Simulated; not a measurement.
Ge₅C. Charge 0, multiplicity 1. Geometry PBE-D4/def2-SVP.

```xyz
6

Ge   -0.9269    1.0865    1.3172
Ge   -1.7160   -0.6701   -0.6279
Ge    1.6000    1.0761    0.2648
Ge    0.3370   -1.1793    1.0561
Ge    0.8746   -0.9044   -1.4805
C    -0.1688    0.5913   -0.5296
```

The structure comes from a short search, and lower isomers may exist.

(1) Estimate the orbital energies around the gap (eV) with PBE-D4/def2-TZVP, PBE-D4/def2-TZVPD, PBE0-D4/def2-TZVP, r2SCAN0-D4/def2-TZVP, r2SCAN0-D4/def2-TZVPD.

Results:

(1) 
```
orbital  PBE-D4/def2-TZVP  PBE-D4/def2-TZVPD  PBE0-D4/def2-TZVP  r2SCAN0-D4/def2-TZVP  r2SCAN0-D4/def2-TZVPD
 HOMO−5             -6.89              -6.90              -7.80                 -8.02                  -8.01
 HOMO−4             -6.79              -6.80              -7.79                 -8.00                  -8.00
 HOMO−3             -6.64              -6.66              -7.68                 -7.89                  -7.88
 HOMO−2             -6.33              -6.34              -7.08                 -7.29                  -7.28
 HOMO−1             -5.57              -5.58              -6.35                 -6.53                  -6.52
   HOMO             -5.49              -5.51              -6.29                 -6.47                  -6.46
   LUMO             -2.73              -2.76              -2.13                 -2.15                  -2.15
 LUMO+1             -2.73              -2.76              -2.12                 -2.14                  -2.14
 LUMO+2             -2.57              -2.60              -1.91                 -1.93                  -1.93
 LUMO+3             -2.35              -2.37              -1.70                 -1.71                  -1.72
 LUMO+4             -1.46              -1.61              -0.72                 -0.62                  -0.78
 LUMO+5             -0.70              -0.81               0.04                  0.12                   0.02
```

Wall times with 6 atoms in the input: PBE-D4/def2-TZVP single point, 2.5 s; PBE-D4/def2-TZVPD single point, 3.2 s; PBE0-D4/def2-TZVP single point, 9 s; r2SCAN0-D4/def2-TZVP single point, 9.5 s; r2SCAN0-D4/def2-TZVPD single point, 13 s. They ran on 4 threads of Intel Xeon 6975P-C. Launch command: `dft run in.yaml --threads 4 --pin off --events-out ev --progress --plain --max-ram 4787MiB`. Each time covers all that its run computed. The hosts were shared with other jobs. The program was a development build.
